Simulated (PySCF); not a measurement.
The aim was a calculation of C$_{2}$F$_{2}$N (SMILES N#C[C](F)F), doublet, at a GFN2-xTB geometry with PBE0/6-31G run with PySCF.

PySCF was given this input:
```python
from pyscf import gto, scf, dft

mol = gto.Mole()
mol.atom = '''
    C     0.00264829   -0.06828774   -0.33519194
    C    -0.00792577    0.20437077    1.00315867
    F     1.10369101   -0.18963354   -1.05085347
    F    -1.08703009   -0.23997814   -1.05790539
    N    -0.01689762    0.43571527    2.13871848
'''
mol.basis = '6-31g'
mol.spin = 1
mol.verbose = 5
mol.build()

mf = dft.UKS(mol)
mf.xc = 'pbe0'
mf.grids.level = 0
mf.kernel()
mf.analyze()
```

The log (banner, timings and long lists left out):

```
PySCF version 2.14.0

[INPUT] verbose = 5
[INPUT] max_memory = 4000
[INPUT] num. atoms = 5
[INPUT] num. electrons = 37
[INPUT] charge = 0
[INPUT] spin (= nelec alpha-beta = 2S) = 1
[INPUT] symmetry False subgroup None
[INPUT] Mole.unit = angstrom
[INPUT] Symbol           X                Y                Z      unit          X                Y                Z       unit  Magmom
[...]
[INPUT] ---------------- BASIS SET ----------------
[INPUT] l, kappa, [nprim/nctr], expnt,             c_1 c_2 ...
[INPUT] C
[...]
                                457.36951         0.0140373
                                103.94869         0.0688426
                                29.210155         0.2321844
                                9.286663          0.4679413
                                3.163927          0.362312
[...]
                                1.8812885         -0.1608542
                                0.5442493         1.1434564
[...]
                                1.8812885         0.316424
                                0.5442493         0.7443083
[...]
[INPUT] F
[...]
                                1051.36609        0.0139160796
                                239.28569         0.0684053245
                                67.3974453        0.23318576
                                21.5199573        0.471267439
                                7.4031013         0.356618546
[...]
                                4.80830834        -0.146451658
                                1.34406986        1.12868858
[...]
                                4.80830834        0.345912103
                                1.34406986        0.722469957
[...]
[INPUT] N
[...]
                                627.4579          0.013995
                                142.9021          0.068587
                                40.23433          0.232241
                                12.82021          0.46907
                                4.390437          0.360455
[...]
                                2.71628           -0.169118
                                0.772218          1.145852
[...]
                                2.71628           0.323907
                                0.772218          0.740895
[...]
nuclear repulsion = 148.347815976101
number of shells = 25
number of NR pGTOs = 110
number of NR cGTOs = 45
basis = 6-31g
ecp = {}

******** <class 'pyscf.dft.uks.UKS'> ********
method = UKS
initial guess = minao
damping factor = 0
level_shift factor = 0
[...]
converged SCF energy = -330.125037652642  <S^2> = 0.76845534  2S+1 = 2.018371
Total Energy =                        -330.125037652641652
[...]

 ** Mulliken spin pop alpha/beta on meta-lowdin orthogonal AOs **
 ** Mulliken Spin Density (per AO)  **
spin_pop of  0 C 1s       -0.00001
spin_pop of  0 C 2s        0.03230
spin_pop of  0 C 3s       -0.00050
spin_pop of  0 C 2px       0.00866
spin_pop of  0 C 2py       0.55961
spin_pop of  0 C 2pz       0.03263
spin_pop of  0 C 3px       0.00017
spin_pop of  0 C 3py       0.00091
spin_pop of  0 C 3pz       0.00009
spin_pop of  1 C 1s        0.00000
spin_pop of  1 C 2s       -0.02024
spin_pop of  1 C 3s        0.00016
spin_pop of  1 C 2px      -0.03867
spin_pop of  1 C 2py      -0.10365
spin_pop of  1 C 2pz      -0.01752
spin_pop of  1 C 3px       0.00008
spin_pop of  1 C 3py       0.00050
spin_pop of  1 C 3pz      -0.00012
spin_pop of  2 F 1s       -0.00000
spin_pop of  2 F 2s        0.00219
spin_pop of  2 F 3s        0.00023
spin_pop of  2 F 2px      -0.01153
spin_pop of  2 F 2py       0.08184
spin_pop of  2 F 2pz      -0.00161
spin_pop of  2 F 3px       0.00007
spin_pop of  2 F 3py       0.00071
spin_pop of  2 F 3pz       0.00012
spin_pop of  3 F 1s       -0.00000
spin_pop of  3 F 2s        0.00219
spin_pop of  3 F 3s        0.00023
spin_pop of  3 F 2px      -0.01130
spin_pop of  3 F 2py       0.08169
spin_pop of  3 F 2pz      -0.00170
spin_pop of  3 F 3px       0.00007
spin_pop of  3 F 3py       0.00071
spin_pop of  3 F 3pz       0.00012
spin_pop of  4 N 1s       -0.00000
spin_pop of  4 N 2s        0.00745
spin_pop of  4 N 3s       -0.00026
spin_pop of  4 N 2px       0.04122
spin_pop of  4 N 2py       0.33529
spin_pop of  4 N 2pz       0.01640
spin_pop of  4 N 3px      -0.00003
spin_pop of  4 N 3py       0.00152
spin_pop of  4 N 3pz      -0.00001
 ** Mulliken Spin Density (per atom)  **
spin density of  0 C =      0.63385
spin density of  1 C =     -0.17945
spin density of  2 F =      0.07203
spin density of  3 F =      0.07201
spin density of  4 N =      0.40158
 ** Mulliken pop alpha/beta on meta-lowdin orthogonal AOs **
 ** Mulliken pop       alpha | beta **
In total            19.00000 | 18.00000
 ** Mulliken atomic charges   ( Nelec_alpha | Nelec_beta ) **
charge of  0C =      0.42737  (     3.10324      2.46939 )
charge of  1C =      0.03115  (     2.89470      3.07415 )
charge of  2F =     -0.17042  (     4.62122      4.54920 )
charge of  3F =     -0.17047  (     4.62124      4.54923 )
charge of  4N =     -0.11763  (     3.75960      3.35803 )
Dipole moment(X, Y, Z, Debye):  0.01141, -0.28829, -1.41548
```

Task: Find the mistake and give the fix.

Result: grids.level = 0 is too coarse. The run ends without an error, but with the wrong result: -330.12504 Eh against -330.11336 Eh for the correct input (-7.33 kcal/mol). Signs: electrons on the grid 37.007 in place of 37.000. Mend: leave the default.
```diff
 mf.xc = 'pbe0'
-mf.grids.level = 0
 mf.kernel()
```
